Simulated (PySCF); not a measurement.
Configurations of NoH

Unrestricted PBE0; basis No cc-pVDZ-X2C, H cc-pVDZ-DK; spin-free X2C with a Gaussian nucleus; PySCF 2.14. The search starts from ions with several 5f fillings and holds each by maximum overlap.

The lowest solution has 2Ms+1 = 2, about 14.0 5f electrons, near 2.09 Å.

Solutions at the starting distance of 2.080 Å, counted from the lowest; the search is not exhaustive:

| 2Ms+1 | 5f population | E (eV) | ⟨S²⟩ | ⟨Lz²⟩ | μ (D) |
| --- | --- | --- | --- | --- | --- |
| 2 | 14.00 | 0.00 | 0.75 | 0.0 | -2.78 |
| 2 | 14.00 | 2.23 | 0.76 | 1.0 | -1.11 |
| 2 | 13.99 | 2.77 | 0.76 | 4.0 | -4.32 |
| 2 | 13.01 | 4.62 | 0.75 | 4.0 | -2.62 |
| 2 | 13.01 | 4.71 | 0.75 | 4.0 | -2.62 |
| 4 | 13.01 | 7.03 | 3.76 | 4.9 | -3.72 |
| 4 | 13.00 | 7.04 | 3.76 | 5.0 | -3.77 |
| 4 | 13.00 | 7.07 | 3.76 | 5.0 | -3.84 |

Partly filled real f orbitals mix terms, so no term symbols are given. A positive dipole means No(−)H(+).

Spin–orbit coupling is left out. Counting both spins, an empty level lies below a filled one in some of these solutions, because spin and occupation are held. With d or f electrons several states lie close, and the lowest PBE0 determinant need not be the measured ground state.

Time and hardware: the PySCF run behind this (2 atoms in its input) needed 3.5 min (wall time) on 2 threads of Arm Neoverse V2. The host was shared with other jobs.
